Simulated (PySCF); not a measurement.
Match the calculated data to a structure.

All candidates are C6H8O.

- 1H NMR: chemical shifts (computed TMS as zero) by class: 10.05 (1 H), 6.27 (1 H), 5.73 (1 H), 4.33 (1 H), 1.09 (2 H), 0.49 (2 H) ppm [GIAO PBE0/pcSseg-1]
- Triplet: lowest triplet excitation (Tamm–Dancoff): 2.96 eV [TDA PBE0/def2-SVPD]
- 13C NMR: chemical shifts (computed TMS as zero) by class: 194.9 (1 C), 169.4 (1 C), 129.4 (1 C), 18.0 (1 C), 13.3 (2 C) ppm [GIAO PBE0/pcSseg-1]
- Rotational structure: rotational constants A, B, C: 6.010, 1.594, 1.397 GHz [GFN2-xTB]
- UV, first state: lowest singlet excitation: 3.46 eV (358 nm, f = 0.001) [TDDFT PBE0/def2-SVPD]
- Polarisability: 77.6 au [PBE0/def2-SVPD]
- NMR, other nuclei: isotropic shieldings of nuclei other than C and H, by class: -323 (1 O) ppm [GIAO PBE0/pcSseg-1]

Gas-phase values; electronic properties from PySCF, density fitting. Levels stand in brackets. The structure is a single GFN2-xTB conformer in the gas phase; no vibrational or solvent corrections. NMR values are class means; diastereotopic atoms form classes of their own.

Question: Which candidate is it?
A. `C=C(C#CC)CO`
B. `O=C/C=C\C1CC1`
C. `OCC1C=CC=C1`
D. `C=C=C=C(C)CO`
E. `COC1=CC=CC1`

Answer: B. It is `O=C/C=C\C1CC1`. Numbering: `[O:1]=[CH:2]/[CH:3]=[CH:4]\[CH:5]1[CH2:6][CH2:7]1`. Its formula, C6H8O, gives 3 degrees of unsaturation: 1 ring and 2 π bonds in the structure found. 6 carbons fall into 5 classes; from least to most shielded: aldehyde carbon [C2] (194.9 ppm), alkene CH carbon [C4] (169.4 ppm), alkene CH carbon [C3] (129.4 ppm), allylic carbon [C5] (18.0 ppm), three-membered-ring carbon [C6/C7] (13.3 ppm, 2 C). Hydrogen classes from least to most shielded: 1 H on an aldehyde carbon, C2 (10.05 ppm), 1 H on an alkene CH carbon, C3 (6.27 ppm), 1 H on an alkene CH carbon, C4 (5.73 ppm), 1 H on an allylic carbon, C5 (4.33 ppm), 2 H on 2 three-membered-ring carbons, C6/C7 (1.09 ppm), 2 H on 2 three-membered-ring carbons, C6/C7 (0.49 ppm). The other shieldings belong to: -323 ppm, aldehyde oxygen [O1]. S1 is mainly HOMO→LUMO (weight 0.98); the largest Löwdin shares of the orbital it empties are 0.59 on the aldehyde oxygen, 0.14 on the aldehyde carbon, 0.09 on the formyl hydrogen and 0.08 on an alkene CH carbon, of the orbital it fills 0.24 on an alkene CH carbon, 0.23 on the aldehyde carbon, 0.20 on the aldehyde oxygen and 0.15 on an alkene CH carbon. The optimised geometry has point group Cs and is an asymmetric top.

The others, at the same levels:
- `C=C(C#CC)CO` fails: it has 6 carbon classes against 5; its computed 13C shifts are 141.7 (1 C), 124.2 (1 C), 98.6 (1 C), 84.2 (1 C), 70.9 (1 C), 5.6 (1 C) ppm, 1H shifts are 5.84 (1 H), 5.83 (1 H), 4.42 (2 H), 2.18 (3 H), 0.14 (1 H) ppm and lowest singlet excitation is 5.29 eV (234 nm, f = 0.002) (against 3.46 eV).
- `C=C=C=C(C)CO` fails: it has 6 carbon classes against 5; its computed 13C shifts are 182.8 (1 C), 174.1 (1 C), 133.2 (1 C), 96.8 (1 C), 72.3 (1 C), 23.3 (1 C) ppm, 1H shifts are 5.41 (2 H), 4.38 (2 H), 2.30 (3 H), 0.34 (1 H) ppm and lowest singlet excitation is 4.17 eV (297 nm, f = 0.000) (against 3.46 eV).
- `OCC1C=CC=C1` fails: it has 4 carbon classes against 5; its computed 13C shifts are 146.0 (2 C), 141.7 (2 C), 65.6 (1 C), 62.5 (1 C) ppm, 1H shifts are 6.83 (2 H), 6.74 (2 H), 4.34 (2 H), 3.32 (1 H), 0.27 (1 H) ppm and rotational constant A is 4.936 GHz (against 6.010 GHz).
- `COC1=CC=CC1` fails: it has 6 carbon classes against 5; its computed 13C shifts are 178.5 (1 C), 139.4 (1 C), 125.4 (1 C), 103.6 (1 C), 58.1 (1 C), 43.4 (1 C) ppm, 1H shifts are 6.53 (1 H), 5.87 (1 H), 5.26 (1 H), 3.84 (3 H), 3.01 (2 H) ppm and rotational constant A is 7.108 GHz (against 6.010 GHz).

Each candidate is one conformer, not necessarily the lowest. The conformers computed, where there is a choice (atom-mapped SMILES and torsion angles):
- `[O:1]=[CH:2]/[CH:3]=[CH:4]\[CH:5]1[CH2:6][CH2:7]1`: O1–C2–C3–C4 0°, C3–C4–C5–C6 -146°
- `[CH2:1]=[C:2]([C:3]#[C:4][CH3:5])[CH2:6][OH:7]`: C1–C2–C6–O7 -12°, H–O7–C6–C2 -57°
- `[CH2:1]=[C:2]=[C:3]=[C:4]([CH3:5])[CH2:6][OH:7]`: C3–C4–C6–O7 111°, H–O7–C6–C4 -61°
- `[OH:1][CH2:2][CH:3]1[CH:4]=[CH:5][CH:6]=[CH:7]1`: O1–C2–C3–C4 55°, H–O1–C2–C3 50°
- `[CH3:1][O:2][C:3]1=[CH:4][CH:5]=[CH:6][CH2:7]1`: C1–O2–C3–C4 0°

Run times: 10 timed runs behind this (inputs of 15 atoms) needed 16 to 55 s of wall time each (median 27 s), on one thread of Arm Neoverse N1 or Arm Neoverse V1 (where recorded). Of these: PBE0/pcSseg-1 NMR shielding (5 runs), 16 to 33 s each; TDDFT PBE0/def2-SVPD (3 runs), 26 to 55 s each. This isn't a like-for-like benchmark. Some hosts were shared with other jobs, which can slow a run.
